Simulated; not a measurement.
A nudged elastic band was laid between two geometries of CH3BFI (7 atoms, charge 0, multiplicity 1).

Method: RKS B3LYP-D4/def2-SVP.

* movable images: 7
* climbing image: yes
* spring: 5.0 eV/Å²
* optimiser: quadratic models (default)
* start path: IDPP
* force threshold: 0.05 eV/Å
* iteration limit: 47
* end points: relaxed

Initial state:

```xyz
7
Properties=species:S:1:pos:R:3
C 0.056 0.759 -0.018
B 0.084 -0.794 0.111
F 0.922 -1.389 0.940
I -1.222 -2.098 -1.019
H -0.649 1.140 -0.767
H -0.200 1.193 0.966
H 1.071 1.122 -0.258
```

Final state:

```xyz
7
Properties=species:S:1:pos:R:3
C 0.067 0.749 -0.122
B 0.091 -0.802 0.035
F 1.066 -1.519 -0.494
I -1.436 -1.906 1.099
H 0.013 0.997 -1.198
H -0.762 1.246 0.396
H 1.023 1.167 0.239
```

Task: Which bonds break or form, and what moves?

Result: No bond is made or broken. The dihedral H6–C1–B2–I4 goes from 119 to 3°. The two ends are copies of one structure, up to a mirror image or an exchange of like atoms.

Task: Give the energies along the band, and the barrier.

Result: It converged. The highest image is number 8 of 0 to 8, 0.000 eV above the ends, which have the same energy within 2 meV. The highest image is an end point: on this band no image between the ends rises above it.

```json
{"image": "0", "path coordinate (Å)": "0.00", "energy (eV)": "0.000", "dihedral H6–C1–B2–I4 (°)": "119"}
{"image": "1", "path coordinate (Å)": "0.33", "energy (eV)": "-0.001", "dihedral H6–C1–B2–I4 (°)": "104"}
{"image": "2", "path coordinate (Å)": "0.66", "energy (eV)": "-0.002", "dihedral H6–C1–B2–I4 (°)": "89"}
{"image": "3", "path coordinate (Å)": "1.00", "energy (eV)": "-0.002", "dihedral H6–C1–B2–I4 (°)": "73"}
{"image": "4", "path coordinate (Å)": "1.34", "energy (eV)": "-0.001", "dihedral H6–C1–B2–I4 (°)": "59"}
{"image": "5", "path coordinate (Å)": "1.68", "energy (eV)": "-0.002", "dihedral H6–C1–B2–I4 (°)": "44"}
{"image": "6", "path coordinate (Å)": "2.02", "energy (eV)": "-0.002", "dihedral H6–C1–B2–I4 (°)": "30"}
{"image": "7", "path coordinate (Å)": "2.35", "energy (eV)": "-0.001", "dihedral H6–C1–B2–I4 (°)": "17"}
{"image": "8", "path coordinate (Å)": "2.69", "energy (eV)": "0.000", "dihedral H6–C1–B2–I4 (°)": "3"}
```

Run time: 2.6 min on 1 thread of Arm Neoverse V1, with other jobs on the host, peak memory 0.18 GiB.
